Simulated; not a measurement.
Someone meant to run CCSD/6-31G* on iminoborane (H2BN), singlet, geometry from GFN2-xTB.

The program was given this input:
Input:
```yaml
crystal:
  periodic: [true, true, true]
  atoms:
    - {symbol: B, position_ang: [0.69743449, 0.01758553, 0.01585591]}
    - {symbol: N, position_ang: [-0.54198802, -0.01075454, -0.01043728]}
    - {symbol: H, position_ang: [1.83680038, 0.04037551, 0.03791482]}
    - {symbol: H, position_ang: [-1.53005672, -0.05302143, -0.04413341]}
basis:
  gaussian:
    orbitals: 6-31G*
magnetization: {spin_polarized: false}
correlation: {method: ccsd}
```

What the program printed (banner, timings and long lists left out):

```
Error: YAML parse error: error: line 2 column 3: crystal: missing field `lattice` (a structure is typed as `lattice` and `atoms`, a molecule's as `atoms` in Å alone, or read from a run's directory, `checkpoint`)
 --> <input>:2:3
  |
1 | crystal:
2 |   periodic: [true, true, true]
  |   ^ crystal: missing field `lattice` (a structure is typed as `lattice` and `atoms`, a molecule's as `atoms` in Å alone, or read from a run's directory, `checkpoint`)
3 |   atoms:
4 |     - {symbol: B, position_ang: [0.69743449, 0.01758553, 0.01585591…
  |
```

### Question
Find the mistake and give the fix.

### Answer
periodic was left true beside a Gaussian basis. The program stops before any SCF cycle: `Error: YAML parse error: error: line 2 column 3: crystal: missing field 'lattice' (a structure is typed as 'lattice' and 'atoms', a molecule's as 'atoms' in Å alone, or read from a run's directory, 'checkpoint')`. Mend: periodic: [false, false, false].
```diff
 crystal:
-  periodic: [true, true, true]
+  periodic: [false, false, false]
   atoms:
```
The mended run converges to -80.54610 Eh.
